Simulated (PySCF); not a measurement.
technetium atom (Tc), sextet (core potentials on Tc).

Input for PySCF:
```python
from pyscf import gto, scf, dft

mol = gto.M(
    atom='''
Tc    0.00000000    0.00000000    0.00000000
''',
    basis='def2-svp',
    ecp={'Tc': 'def2-svp'},
    spin=5,
    verbose=4,
)

mf = dft.UKS(mol)
mf.xc = 'b3lyp'
mf = mf.density_fit(auxbasis='def2-universal-jkfit')
mf.kernel()
```

Question: What does this run give for the total energy, HOMO energy, <S^2>, dipole moment?

Answer: 
```
Item                   Value
-------------  -------------
total energy   -80.710838 Ha
HOMO energy         -4.86 eV
<S^2>                  8.760
dipole moment         0.00 D
```

These values belong to the state on which the SCF converged, which isn't shown to be the lowest.
